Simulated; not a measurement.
Ir+, 76 electrons, occupied as [Xe] 4f14 5d7 5f1 (not the ground configuration). Calculated with a radial shooting solver on a logarithmic mesh with Libxc functionals: scalar-relativistic Kohn-Sham, PBE, spin-polarised, spherical densities, point nucleus; open shells are filled with parallel spins first (spin-orbit coupling, left out, can overturn this in heavy ions).

Normalised radial functions P(r) = r R(r), r in bohr:

r           5p up  5d down    5f up
0.001792   0.0055   0.0000   0.0000
0.002507   0.0096   0.0001   0.0000
0.003508   0.0166   0.0002   0.0000
0.00491    0.0285   0.0005   0.0000
0.00687    0.0482   0.0012   0.0000
0.009691   0.0802   0.0029   0.0000
0.01356    0.1265   0.0070   0.0000
0.01898    0.1869   0.0160   0.0000
0.02655    0.2491   0.0351   0.0001
0.03716    0.2793   0.0718   0.0002
0.052      0.2204   0.1327   0.0005
0.07276    0.0253   0.2114   0.0014
0.1018    -0.2545   0.2673   0.0034
0.1425    -0.3931   0.2186   0.0072
0.1994    -0.1320   0.0018   0.0126
0.279      0.3966  -0.2934   0.0178
0.3904     0.5511  -0.3931   0.0189
0.5463    -0.0449  -0.1021   0.0129
0.7645    -0.8481   0.4191  0.0000
1.07      -1.0886   0.7990  -0.0185
1.497     -0.7243   0.8243  -0.0432
2.112     -0.2682   0.5818  -0.0809
2.955     -0.0538   0.2936  -0.1393
4.135     -0.0048   0.0973  -0.2242
5.786     -0.0001   0.0189  -0.3382
8.096     0.0000   0.0015  -0.3894
11.33     0.0000   0.0000  -0.2485
15.85     0.0000   0.0000  -0.0827
22.19     0.0000   0.0000  -0.0109

5p up: eigenvalue -69.470 eV, 3 radial nodes at r = 0.0751, 0.218, 0.537 bohr, <r> = 1.14 bohr, 90 % of the charge inside 1.65 bohr. 5d down: eigenvalue -19.510 eV, 2 radial nodes at r = 0.200, 0.586 bohr, <r> = 1.64 bohr, 90 % of the charge inside 2.53 bohr. 5f up: eigenvalue -2.621 eV, 1 radial node at r = 0.764 bohr, <r> = 8.23 bohr, 90 % of the charge inside 11.9 bohr.

Cost: the run behind this needed 0.51 s of wall time on one thread of Arm Neoverse N1. The host was shared, so the time is rough.
